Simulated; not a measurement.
Reactions of `C[O][Ga]([CH3])[SH]`.

Calculated with an electronic-structure code (gas phase, PBE0-D4/def2-TZVP geometries, no zero-point term in ΔE). CBS: MP2 limit from def2 TZ/QZ plus the TZ coupled-cluster correction, frozen cores. This one scheme is used for every species. DFT in def2-TZVPP. Open shells (•) are unrestricted, without spin–orbit coupling. For Br, Ga outer-core shells are correlated without core-valence functions, which leaves a few kJ/mol of doubt a bond. Scalar relativity is left out up to krypton. Each species was taken in one conformer, which may not be the lowest.

```
                                                              reaction  PBE0-D4 (eV)  HF/CBS(def2) (eV)  MP2/CBS(def2) (eV)  PBE-D4 (eV)
              `C[O][Ga]([CH3])[SH]` + H₂O → `C[O][Ga]([OH])[SH]` + CH₄         -0.61              -0.82               -0.62        -0.61
   `C[O][Ga]([CH3])[SH]` + `O[SiH3]` → `C[O][Ga]([SH])[O][SiH3]` + CH₄         -0.76              -1.01               -0.79        -0.72
        `C[O][Ga]([CH3])[SH]` + SiH₄ → `[CH3][Ga]([SiH3])[SH]` + CH₃OH          0.28               0.57                0.48         0.28
`C[O][Ga]([CH3])[SH]` + `N=C[SiH3]` → `C/N=C\[SiH3]` + `C[O][GaH][SH]`          0.53               0.58                0.67         0.48
           `C[O][Ga]([CH3])[SH]` + HBr → `[CH3][Ga]([SH])[Br]` + CH₃OH         -0.90              -0.96               -0.85        -0.82
            `C[O][Ga]([CH3])[SH]` + NH₃ → `C[O][Ga]([CH3])[NH2]` + H₂S          0.64               0.53                0.57         0.64
        `C[O][Ga]([CH3])[SH]` + `CF` → `[CH3][Ga]([SH])[CH2]F` + CH₃OH          0.84               1.03                0.93         0.82
                    `C[O][Ga]([CH3])[SH]` → `C[O][Ga][CH3]`• + `[SH]`•          3.79               2.72                4.14         3.75
                    `C[O][Ga]([CH3])[SH]` + H₂ → `C[O][GaH][SH]` + CH₄         -0.34              -0.56               -0.21        -0.31
               `C[O][Ga]([CH3])[SH]` + H–F → `C[O][Ga]([F])[SH]` + CH₄         -0.89              -1.23               -0.84        -0.90
```

(1) Give the CCSD(T)/CBS values in the same order. (Best estimate.)

Largest T1 diagnostic: 0.016, for `C[O][Ga][CH3]`•.

## Answers

(1) The program gave: -0.61, -0.80, 0.43, 0.64, -0.82, 0.55, 0.90, 3.96, -0.27, -0.86 eV.

Wall times of runs on species here (2 to 13 atoms): PBE0-D4/def2-TZVPP single point (24 runs), 0.05 to 18 s each on 2 to 4 threads, plus one NVIDIA H100 GPU for 3 of the runs; PBE-D4/def2-TZVPP single point (24 runs), 0.1 to 16 s each on 2 to 4 threads, plus one NVIDIA H100 GPU for 3 of the runs; PBE0-D4/def2-TZVP relaxation (24 runs), 0.15 s to 2.9 min each on 2 to 4 threads, plus one NVIDIA H100 GPU for 5 of the runs; PBE0-D4/def2-TZVP vibrational analysis (20 runs), 0.15 s to 3.4 min each on 2 to 4 threads, plus one NVIDIA H100 GPU for 3 of the runs. They ran on various AMD EPYC, Arm Neoverse and Intel Xeon processors (where recorded). Some hosts and some GPUs were shared, so the times are rough. The program was a development build.
